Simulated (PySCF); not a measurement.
This PySCF input asks for the NMR shieldings of SMILES C(=C(\B)BF)/C(=C)C, C5H9B2F; the geometry comes from GFN2-xTB.

```python
import basis_set_exchange as bse
import numpy as np
from pyscf import gto, dft
from pyscf.prop import nmr

atoms = """
B     1.651313    2.225559    0.257740
C     0.838879    0.946753   -0.071197
B     1.199408    0.291932   -1.438821
F     0.479240    0.552452   -2.518110
C    -0.072630    0.504999    0.828779
C    -0.892900   -0.687467    0.732339
C    -1.687449   -1.022961    1.754275
C    -0.848477   -1.504008   -0.522060
H     1.312634    2.912136    1.141849
H     2.597958    2.505714   -0.370321
H     2.182996   -0.331975   -1.620743
H    -0.208176    1.060918    1.750358
H    -2.317959   -1.895261    1.722837
H    -1.733419   -0.432845    2.654119
H    -1.318445   -0.956845   -1.338244
H     0.182737   -1.709519   -0.809532
H    -1.372709   -2.447553   -0.390063
"""
names = dict.fromkeys(["B", "C", "F", "H"], "pcSseg-1")
basis = {el: gto.basis.parse(bse.get_basis(n, elements=[el], fmt="nwchem")) for el, n in names.items()}
mol = gto.M(atom=atoms, basis=basis, charge=0, verbose=0)
mf = dft.RKS(mol, xc="PBE0")
mf.grids.level = 2
mf.grids.alignment = dft.numint.BLKSIZE   # the property module wants whole blocks of grid points
mf.conv_tol = 1e-9
mf.kernel()

calc = nmr.RKS(mf)   # GIAO
C = mf.mo_coeff
Co = C[:, mf.mo_occ > 0]
resp = mf.gen_response(singlet=True, hermi=2)
def vind(x):   # induced exchange potential for any number of trial vectors
    d = np.einsum("pi,xij,qj->xpq", C, 2 * x.reshape(-1, C.shape[1], Co.shape[1]), Co, optimize=True)
    return np.einsum("xpq,pi,qj->xij", resp(d - d.transpose(0, 2, 1)), C, Co, optimize=True).ravel()
mo1, _ = nmr.rhf.solve_mo1(calc, with_cphf=vind)
sigma = calc.kernel(mo1)
for i, s in enumerate(sigma):   # ppm
    print("%2d %-2s %9.2f" % (i, mol.atom_pure_symbol(i), np.trace(s) / 3))
```

Problem. What are the results?

Solution. 
```
 0 B      30.89
 1 C      26.43
 2 B      47.40
 3 F     185.19
 4 C      10.83
 5 C      33.66
 6 C      48.99
 7 C     161.44
 8 H      24.65
 9 H      24.74
10 H      25.40
11 H      24.24
12 H      25.69
13 H      25.80
14 H      29.40
15 H      30.24
16 H      29.55
```

These numbers come from an equivalent density-fitted implementation of the same equations, which agrees with the script to about 0.01 ppm for H and up to a few tenths of a ppm for heavy atoms, so last digits may differ.

Size and cost of the density-fitted run: 181 basis functions, 50 s wall time on 1 thread of an Arm Neoverse N1, shared host; peak memory 0.83 GiB.
